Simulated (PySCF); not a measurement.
Structure problem from calculated spectra and properties.

Formula: C3H9AsSi.

| Property | Result |
| --- | --- |
| Dipole | 0.62 D [CAM-B3LYP/def2-SVPD] |
| Valence photoelectron | vertical ionisation energy: 8.74 eV [ΔSCF CAM-B3LYP/def2-SVPD] |
| NMR, other nuclei | isotropic shieldings of nuclei other than C and H, by class: 436 (1 Si), 1622 (1 As) ppm [GIAO KT2/pcSseg-2] |
| Triplet | lowest triplet excitation (Tamm–Dancoff): 4.10 eV [TDA CAM-B3LYP/def2-SVPD] |
| Rotational structure | rotational constants A, B, C: 3.175, 1.581, 1.166 GHz [PBE0-D3(BJ)/def2-SVP] |
| UV, strongest line | among the 10 lowest singlet transitions: S4 at 6.67 eV (186 nm, f = 0.198) [TDDFT CAM-B3LYP/def2-SVPD] |
| 13C NMR | chemical shifts (computed TMS as zero) by class: 144.2 (1 C), 110.4 (1 C), 29.9 (1 C) ppm [GIAO KT2/pcSseg-2] |
| Polarisability | 101.9 au [CAM-B3LYP/def2-SVPD] |

The electronic properties come from PySCF, for the isolated species, density fitting. Levels stand in brackets. The structure is a single PBE0-D3(BJ)/def2-SVP conformer in the gas phase; no vibrational or solvent corrections. Relativistic effects, spin–orbit coupling among them, are left out although an element past zinc is present. NMR values are class means; diastereotopic atoms form classes of their own.

Q: Give a SMILES that accounts for the data.

A: Numbering: `[CH2:1]=[CH:2][CH2:3][AsH:4][SiH3:5]`. 3 carbons fall into 3 classes; from least to most shielded: alkene CH carbon [C2] (144.2 ppm), terminal =CH2 carbon [C1] (110.4 ppm), allylic carbon [C3] (29.9 ppm). The other shieldings belong to: 436 ppm, SiH3 silicon [Si5]; 1622 ppm, arsenic bonded to C, Si and H [As4]. The first electron is taken from the HOMO, whose largest Löwdin shares are 0.46 on the arsenic bonded to C, Si and H, 0.16 on the terminal =CH2 carbon, 0.14 on the alkene CH carbon and 0.08 on the allylic carbon. The optimised geometry has point group C1 and is an asymmetric top. Structure: `C=CC[AsH][SiH3]`. Computed isomers that give other values at the same levels: `[AsH2][SiH2]C1CC1` (rotational constant A: 4.277 GHz; this holds for the one conformer computed); `C=CC[SiH2][AsH2]` (rotational constant A: 4.189 GHz; this holds for the one conformer computed). The assignments are read from this structure; whether some other isomer fits the data as well wasn't checked. NMR values of atoms bound to As lack the spin–orbit term that these neighbours bring.

Shape of the structure used: `[CH2:1]=[CH:2][CH2:3][AsH:4][SiH3:5]`: C1–C2–C3–As4 -106°, C2–C3–As4–Si5 -47°.

Wall time of the runs with 14 atoms in the input: PBE0-D3(BJ)/def2-SVP geometry optimisation (3 runs), 43 to 89 s each; KT2/pcSseg-2 NMR shielding, 72 s; TDDFT CAM-B3LYP/def2-SVPD, 1.9 min. They ran on one thread of various AMD EPYC and Arm Neoverse processors. The times give a sense of scale, and aren't a controlled comparison. The hosts were shared, so the times are rough.
